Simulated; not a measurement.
The same group exchange along the group O, S, Te.

Calculated with an electronic-structure code (gas phase, PBE0-D4/def2-TZVP geometries, no zero-point term in ΔE). CBS: MP2 limit from def2 TZ/QZ plus the TZ coupled-cluster correction, frozen cores. DFT in def2-TZVPP. B3LYP here is the variant with VWN-RPA as its local correlation; programs differ in this. Elements past krypton have def2 core potentials. For Te outer-core shells are correlated without core-valence functions, which leaves a few kJ/mol of doubt a bond. Each species was taken in one conformer, which may not be the lowest.

| reaction | PBE-D4 (eV) | CCSD/CBS(def2) (eV) | B3LYP-D4 (eV) | HF/CBS(def2) (eV) | CCSD(T)/CBS(def2) (eV) |
| --- | --- | --- | --- | --- | --- |
| `BNCO` + `CB1C=C1` → `BB1C=C1` + `CNCO` | 2.23 | 2.29 | 2.29 | 2.24 | 2.30 |
| `BNCS` + `CB1C=C1` → `BB1C=C1` + `CNCS` | 2.26 | 2.29 | 2.31 | 2.25 | 2.31 |
| `BNC[TeH]` + `CB1C=C1` → `BB1C=C1` + `CNC[TeH]` | 2.27 | 2.29 | 2.31 | 2.24 | 2.31 |

Largest T1 diagnostic: 0.013, for `BB1C=C1`.

Wall-clock times of runs on species here: PBE0-D4/def2-TZVP vibrational analysis (7 runs), 63 s to 2.9 min each. They ran on 2 to 4 threads of various AMD EPYC, Arm Neoverse and Intel Xeon processors (where recorded). Some shared hosts; development build.
